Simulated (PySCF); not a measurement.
A series of derivatives of C[S][GeH3]

Parent skeleton `[CH3:1][S:2][GeH3:3]`; one hydrogen on atom 3 is replaced by X. Hydrogens on one atom are averaged.

Theoretical values (PySCF): PBE0-D3(BJ)/def2-SVP geometry, σ from GIAO-PBE0/pcSseg-1. One conformer, one averaged value for each set of equivalent atoms, no solvent, relativity neglected.

Shifts are taken against calculated references (same method and geometry level): $^{13}$C (σ = 184.41 ppm) and $^{1}$H (σ = 31.27 ppm) vs TMS; $^{33}$S (σ = 495.66 ppm) vs CS2; $^{73}$Ge (σ = 1330.28 ppm) vs GeMe4.

Parent (X = H): C1 16.3, S2 -215.4, Ge3 -148.3, H(C1) 1.94, H(Ge3) 4.57 ppm. Effects are Δδ = δ(X) − δ(H), positive for deshielding.

Known members:
```csv
X,C1,S2,Ge3,H(C1),H(Ge3)
OCH3,-3.2,+41.7,+172.8,+0.08,+0.79
Ph,-2.0,+12.9,+70.3,-0.19,+0.60
propynyl,-1.7,+29.0,+17.4,+0.08,+0.36
COO-,+0.6,-41.6,-45.9,+0.07,+0.02
```

Four more derivatives gave (Δδ, ppm):
| compound | C1 | S2 | Ge3 | H(C1) | H(Ge3) |
| --- | --- | --- | --- | --- | --- |
| 1 | -1.4 | -1.2 | +63.2 | +0.04 | +0.27 |
| 2 | -0.6 | +35.8 | +61.6 | +0.26 | +0.41 |
| 3 | -0.8 | +87.6 | +172.7 | +0.27 | +1.01 |
| 4 | -1.0 | +11.8 | +42.1 | +0.01 | +0.62 |

Q: Their substituents are 2-furyl, C2F5, CHF2, OSiH3. Which is which?

A: 1: X = CHF2 (C[S][GeH2][CH](F)F); 2: X = C2F5 (C[S][GeH2][C](F)(F)C(F)(F)F); 3: X = OSiH3 (C[S][GeH2][O][SiH3]); 4: X = 2-furyl (C[S][GeH2][c]1ccco1).

Timing: 9 timed runs behind this (PBE0/pcSseg-1 NMR shielding; inputs of 9 to 19 atoms) needed 14 to 72 s of wall time each (median 33 s), on one thread of various Arm Neoverse processors. The hosts were shared with other jobs, which can slow a run.
